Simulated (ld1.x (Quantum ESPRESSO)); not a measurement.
Scattering properties, TM potential for Zn (Z = 30)

- Element: Zn
- Generator: ld1.x (Quantum ESPRESSO) 7.5
- Type: norm-conserving Troullier–Martins (Kleinman–Bylander form)
- Functional: PBEsol
- Relativity: fully relativistic
- Frozen core: [Ar] 3d10
- Valence charge: 2
- Reference configuration: 4s2 4p0
- Partial waves: 4s (bound): rc 2.30 bohr; 4p (bound, empty): rc 2.70 bohr; 4d channel at 0.05 Ry: rc 2.10 bohr
- Local potential: all-electron potential smoothed inside 2.10 bohr (lloc = -1)
- Core correction: a·sin(br)/r model core, default radius (core density twice the valence density)

Open shells are filled in proportion to 2j + 1 (rel_dist='average').

The phase is arctan(r·u′/u) with u = r·R(r), unwrapped; energies in Ry, scanned from -2 to 5 Ry. A pole is an energy at which the radial function vanishes at the test radius. The pseudo phase is shifted by a multiple of π to meet the all-electron one at the reference energy, and phase errors are pseudo minus all-electron; the curves can meet again beyond the range given. Levels narrower than the energy grid can be missing from the lists of poles.

```tsv
channel	radius (bohr)	reference energy (Ry)	poles, all-electron	poles, pseudo	unbroken range about the reference energy with phases within 0.05 rad	phase error 1 Ry above the reference energy (rad)
s	2.94	-0.44	0.38	0.37, 3.61	below 1.6	-0.006
p1/2	2.94	-0.08	1.26	1.22	below 2.3	-0.006
p3/2	2.94	-0.08	1.30	1.26	below 2.3	-0.006
d3/2	2.94	0.05	-0.73, 2.94	-1.21, 2.31	-0.6 to 0.6	-0.330
d5/2	2.94	0.05	-0.70, 2.95	-1.13, 2.31	-0.6 to 0.6	-0.335
```

Note: ghost states, extra bound levels that the all-electron valence spectrum of the same l lacks: d3/2 at -17.1 eV, d5/2 at -15.9 eV. A true bound ghost makes a file unfit for plane-wave use.

Phases in the s channel:

| E (Ry) | all-electron | pseudo |
| --- | --- | --- |
| -2.00 | 1.269 | 1.269 |
| -1.52 | 1.182 | 1.181 |
| -1.04 | 0.947 | 0.945 |
| -0.56 | -0.331 | -0.332 |
| -0.08 | -1.365 | -1.366 |
| 0.40 | -1.576 | -1.581 |
| 0.88 | -1.681 | -1.692 |
| 1.36 | -1.774 | -1.804 |
| 1.84 | -1.903 | -2.014 |
| 2.32 | -2.180 | -2.986 |
| 2.80 | -3.115 | -4.343 |
| 3.28 | -4.129 | -4.617 |
| 3.76 | -4.427 | -4.753 |
| 4.24 | -4.547 | -4.913 |
| 4.72 | -4.613 | -5.497 |

Run time: the calculation behind this took 2.3 s (wall time) on one thread (processor not recorded).
